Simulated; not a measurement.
Reactions of `F[SiH2]S[SiH2]Cl`.

Program: an electronic-structure code. Geometries: PBE0-D4/def2-TZVP. ΔE: electronic, gas phase. CCSD(T)/CBS adds triple-zeta CCSD(T) − MP2 to the extrapolated MP2 energy (def2 sets, frozen cores). This one scheme is used for every species. Functionals use def2-TZVPP. For Ge outer-core shells are correlated without core-valence functions, which leaves a few kJ/mol of doubt a bond. Scalar relativity is left out up to krypton. Each species was taken in one conformer, which may not be the lowest. Close contacts that the SMILES don't draw, and that count in the energies: H···Si 1.62 Å in `C[SiH2]C1[SiH2][SiH2]1`; H···Si 1.63 Å in `F[SiH2]C1[SiH2][SiH2]1`.

```json
{"reaction": "`F[SiH2]S[SiH2]Cl` + `C[SiH2]O` → `C[SiH2]O[SiH2]F` + `S[SiH2]Cl`", "CCSD(T)/CBS(def2) (eV)": "?"}
{"reaction": "`F[SiH2]S[SiH2]Cl` + `O=C=[N][GeH]([F])[Cl]` → `F[SiH2]S[SiH3]` + `O=C=[N][Ge]([F])([Cl])[Cl]`", "CCSD(T)/CBS(def2) (eV)": "0.40"}
{"reaction": "`F[SiH2]S[SiH2]Cl` + `C[SiH2]C1[SiH2][SiH2]1` → `F[SiH2]C1[SiH2][SiH2]1` + `C[SiH2]S[SiH2]Cl`", "CCSD(T)/CBS(def2) (eV)": "-0.10"}
{"reaction": "`F[SiH2]S[SiH2]Cl` + CH₄ → `C[SiH2]S[SiH2]Cl` + H–F", "CCSD(T)/CBS(def2) (eV)": "?"}
{"reaction": "`F[SiH2]S[SiH2]Cl` + `OBS` → `F[SiH2]OBS` + `S[SiH2]Cl`", "CCSD(T)/CBS(def2) (eV)": "-0.39"}
{"reaction": "`F[SiH2]S[SiH2]Cl` + `CB(C)[SiH2]F` → `F[SiH2]S[SiH2]F` + `CB(C)[SiH2]Cl`", "CCSD(T)/CBS(def2) (eV)": "-0.11"}
{"reaction": "`F[SiH2]S[SiH2]Cl` + `C=C[SiH2][SiH2]C` → `C=C[SiH2][SiH2]F` + `C[SiH2]S[SiH2]Cl`", "CCSD(T)/CBS(def2) (eV)": "0.09"}
```

**Question.** Fill in the missing values. (An estimate is asked.)

**Answer.** The calculation gave: `F[SiH2]S[SiH2]Cl` + `C[SiH2]O` → `C[SiH2]O[SiH2]F` + `S[SiH2]Cl`: -0.66 eV; `F[SiH2]S[SiH2]Cl` + CH₄ → `C[SiH2]S[SiH2]Cl` + H–F: +1.40 eV.

Largest T1 diagnostic: 0.014, for `F[SiH2]C1[SiH2][SiH2]1`.

Wall times of runs on species here (2 to 15 atoms): PBE0-D4/def2-TZVPP single point (19 runs), 0.15 to 7.5 s each on 2 to 4 threads, plus one NVIDIA H100 GPU for one of the runs; PBE0-D4/def2-TZVP vibrational analysis (13 runs), 1.2 s to 8.5 min each on 2 to 4 threads. They ran on various AMD EPYC, Arm Neoverse and Intel Xeon processors (where recorded). Some hosts and some GPUs were shared with other jobs. The program was a development build.
